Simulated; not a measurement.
```yaml
crystal:
  periodic: [false, false, false]
  atoms:
    - {symbol: C, position_ang: [-1.587924, -2.614201, -0.741122]}
    - {symbol: C, position_ang: [-2.101243, -1.342425, -0.074129]}
    - {symbol: C, position_ang: [-1.038517, -0.238240, 0.000118]}
    - {symbol: C, position_ang: [0.046015, -0.580457, 1.020256]}
    - {symbol: C, position_ang: [1.399891, 0.087547, 0.931877]}
    - {symbol: F, position_ang: [2.232852, -0.545002, 1.811233]}
    - {symbol: F, position_ang: [1.352340, 1.396684, 1.322644]}
    - {symbol: C, position_ang: [2.096121, 0.058607, -0.446124]}
    - {symbol: C, position_ang: [3.556901, 0.400468, -0.421184]}
    - {symbol: F, position_ang: [1.900634, -1.184238, -0.977349]}
    - {symbol: F, position_ang: [1.428861, 0.941105, -1.260307]}
    - {symbol: S, position_ang: [-1.916562, 1.333961, 0.457672]}
    - {symbol: C, position_ang: [-0.989834, 2.672093, -0.295772]}
    - {symbol: O, position_ang: [-1.839730, 1.477923, 1.920697]}
    - {symbol: O, position_ang: [-3.222693, 1.316697, -0.221814]}
    - {symbol: H, position_ang: [-1.228688, -2.409042, -1.762713]}
    - {symbol: H, position_ang: [-0.759566, -3.084087, -0.187192]}
    - {symbol: H, position_ang: [-2.394168, -3.359853, -0.812598]}
    - {symbol: H, position_ang: [-2.467132, -1.554628, 0.946529]}
    - {symbol: H, position_ang: [-2.961923, -0.948097, -0.634541]}
    - {symbol: H, position_ang: [-0.630802, -0.058907, -1.007983]}
    - {symbol: H, position_ang: [-0.335399, -0.379116, 2.035471]}
    - {symbol: H, position_ang: [0.257999, -1.657951, 0.949822]}
    - {symbol: H, position_ang: [3.925739, 0.423840, -1.455766]}
    - {symbol: H, position_ang: [4.107541, -0.353035, 0.154841]}
    - {symbol: H, position_ang: [3.695064, 1.386535, 0.042105]}
    - {symbol: H, position_ang: [0.027472, 2.704254, 0.106565]}
    - {symbol: H, position_ang: [-0.997866, 2.537414, -1.385189]}
    - {symbol: H, position_ang: [-1.555381, 3.572171, -0.016046]}
basis:
  gaussian: {orbitals: def2-TZVP, initial_orbitals: start.molden}
hamiltonian: {xc: pbe0, dispersion: d4}
scf: {omitted_lower_state_checks: [starts]}
output: {orbitals: {seedname: orbitals}}
```

The file start.molden holds the orbitals of an earlier run on this structure, at another level or in another basis.

```sh
$ dft run in.yaml --threads 4 --pin off --events-out ev --progress --plain --max-ram 6963MiB
```

Problem. Does this run fit into the memory that it is given?

Solution. No. It has 555 basis functions, and the program plans for 6.89 GiB where 6.79 GiB are given.

The PBE0-D4/def2-TZVP single point behind this (29 atoms in its input) lasted 20 s of wall time on 4 threads of Arm Neoverse V2. The host was shared, and the program was a development build.
